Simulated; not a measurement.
Task: All-electron atom: the tennessine ion Ts0.75+ in [Rn] 5f14 6d(up 5, down 4.25) 7s2 7p5 (fractional occupations, a model configuration). All-electron calculation, scalar-relativistic Kohn-Sham, PBE, spin-polarised, spherical densities, finite nucleus; open shells are filled with parallel spins first (spin-orbit coupling, left out, can overturn this in heavy ions); Fermi nuclear charge, rms radius 6.13 fm (estimated from 0.836 A^(1/3) + 0.57 fm). Program: a radial shooting solver on a logarithmic mesh with Libxc functionals. Some entries of the table are withheld. Estimate them.

| orbital | occ. | eigenvalue (eV) | <r> (bohr) |
|---|---|---|---|
| 1s up | 1 | -217286.8 | 0.008966 |
| 1s down | 1 | -217286.7 | 0.008966 |
| 2s up | 1 | -45284.26 | 0.03774 |
| 2s down | 1 | -45284.21 | 0.03774 |
| 2p up | 3 | -32832.04 | 0.03921 |
| 2p down | 3 | -32831.99 | 0.03921 |
| 3s up | 1 | -12288.05 | 0.09922 |
| 3s down | 1 | -12288.02 | 0.09922 |
| 3p up | 3 | -8987.762 | 0.1105 |
| 3p down | 3 | -8987.732 | 0.1105 |
| 3d up | 5 | -7172.090 | 0.1026 |
| 3d down | 5 | -7172.047 | 0.1026 |
| 4s up | 1 | -3608.455 | 0.2115 |
| 4s down | 1 | -3608.403 | 0.2115 |
| 4p up | 3 | -2543.032 | 0.2416 |
| 4p down | 3 | -2542.986 | 0.2416 |
| 4d up | 5 | -1853.862 | 0.2499 |
| 4d down | 5 | -1853.808 | 0.2499 |
| 4f up | 7 | -1238.753 | 0.2361 |
| 4f down | 7 | -1238.701 | 0.2361 |
| 5s up | 1 | -995.0519 | 0.4142 |
| 5s down | 1 | -994.9406 | 0.4142 |
| 5p up | 3 | -636.2794 | 0.4853 |
| 5p down | 3 | -636.1816 | 0.4853 |
| 5d up | 5 | -380.6465 | 0.5439 |
| 5d down | 5 | -380.5465 | 0.5438 |
| 6s up | 1 | -215.9785 | 0.8211 |
| 6s down | 1 | -215.6707 | 0.8206 |
| 5f up | 7 | -150.1314 | 0.6249 |
| 5f down | 7 | -149.9844 | 0.6245 |
| 6p up | 3 | -112.7712 | 1.022 |
| 6p down | 3 | -112.2661 | 1.021 |
| 6d up | 5 | -40.2525 | (1) |
| 6d down | 4.25 | -39.6105 | (2) |
| 7s up | 1 | -32.5585 | (3) |
| 7s down | 1 | -31.8385 | (4) |
| 7p up | 3 | -12.6453 | 2.636 |
| 7p down | 2 | -11.9589 | 2.659 |

Result: 
(1) 6d up <r> (bohr): 1.333
(2) 6d down <r> (bohr): 1.331
(3) 7s up <r> (bohr): 1.832
(4) 7s down <r> (bohr): 1.831

Run time: the run behind this took 0.49 s of wall time on one thread (processor not recorded).
